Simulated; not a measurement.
Reactions of Cl3HSZr (`[SH][Zr]([Cl])([Cl])[Cl]`).

Isolated molecules relaxed with PBE0-D4/def2-TZVP; ΔE leaves out vibrations. CCSD(T)/CBS is the MP2 limit (def2-TZVPP, def2-QZVPP) plus CCSD(T) − MP2 in def2-TZVPP, frozen cores. This one scheme is used for every species. DFT in def2-TZVPP. B3LYP here is the variant with VWN-RPA as its local correlation; programs differ in this. def2 core potentials past Kr. For Ge, I, Zr outer-core shells are correlated without core-valence functions, which leaves a few kJ/mol of doubt a bond. Scalar relativity is left out up to krypton. One conformer a species, not always the lowest.

```
                                                                                                         reaction  B3LYP-D4 (eV)
`[SH][Zr]([Cl])([Cl])[Cl]` + `N#[C][Ge]([F])([Cl])[Cl]` → `[F][Zr]([SH])([Cl])[Cl]` + `N#[C][Ge]([Cl])([Cl])[Cl]`          -0.29
                                    `[SH][Zr]([Cl])([Cl])[Cl]` + `CC(C)N` → `CC(C)[NH][Zr]([Cl])([Cl])[Cl]` + H₂S           0.04
        `[SH][Zr]([Cl])([Cl])[Cl]` + `CC(C)N[Si](Cl)(Cl)Cl` → `CC(C)[NH][Zr]([Cl])([Cl])[Cl]` + `S[Si](Cl)(Cl)Cl`           0.28
        `[SH][Zr]([Cl])([Cl])[Cl]` + `[NH2][Al]([NH2])[SH]` → `[NH2][Zr]([Cl])([Cl])[Cl]` + `[NH2][Al]([SH])[SH]`          -0.07
                                     `[SH][Zr]([Cl])([Cl])[Cl]` + `CC(C)I` → `[Cl][Zr]([Cl])([Cl])[I]` + `CC(C)S`          -0.45
                 `[SH][Zr]([Cl])([Cl])[Cl]` + `C#C[Si](F)(Cl)Cl` → `C#[C][Zr]([Cl])([Cl])[Cl]` + `F[Si](S)(Cl)Cl`           0.47
                                `[SH][Zr]([Cl])([Cl])[Cl]` + `C=C(I)NC` → `C[NH][Zr]([Cl])([Cl])[Cl]` + `C=C(S)I`           0.35
                           `[SH][Zr]([Cl])([Cl])[Cl]` + `CCc1ccccc1` → `[CH3][Zr]([Cl])([Cl])[Cl]` + `SCc1ccccc1`           1.41
                                             `[SH][Zr]([Cl])([Cl])[Cl]` + NH₃ → `[NH2][Zr]([Cl])([Cl])[Cl]` + H₂S           0.20
                                 `[SH][Zr]([Cl])([Cl])[Cl]` + `OBC(F)S` → `[SH][Zr]([SH])([Cl])[Cl]` + `OBC(F)Cl`           0.82
```

Give the CCSD(T)/CBS values in the same order. (An estimate is asked.)

Computed: -0.24, 0.03, 0.24, -0.07, -0.46, 0.48, 0.30, 1.42, 0.23, 0.82 eV.

Largest T1 diagnostic: 0.017, for `[SH][Zr]([SH])([Cl])[Cl]`.

Wall times of runs on species here (3 to 18 atoms): PBE0-D4/def2-TZVPP single point (28 runs), 0.25 to 17 s each on 2 to 4 threads, plus one NVIDIA H100 GPU for 5 of the runs; CCSD(T)/def2-QZVPP single point (4 runs), 8 to 27 s each on 2 threads, plus one NVIDIA H100 GPU for 2 of the runs; PBE0-D4/def2-TZVP relaxation (28 runs), 0.6 s to 2.6 min each on 2 to 4 threads, plus one NVIDIA H100 GPU for 5 of the runs; PBE0-D4/def2-TZVP vibrational analysis (25 runs), 2.9 s to 5.7 min each on 2 to 4 threads, plus one NVIDIA H100 GPU for 4 of the runs. They ran on various AMD EPYC, Arm Neoverse and Intel Xeon processors (where recorded). Some hosts and some GPUs were shared, so the times are rough. The program was a development build.
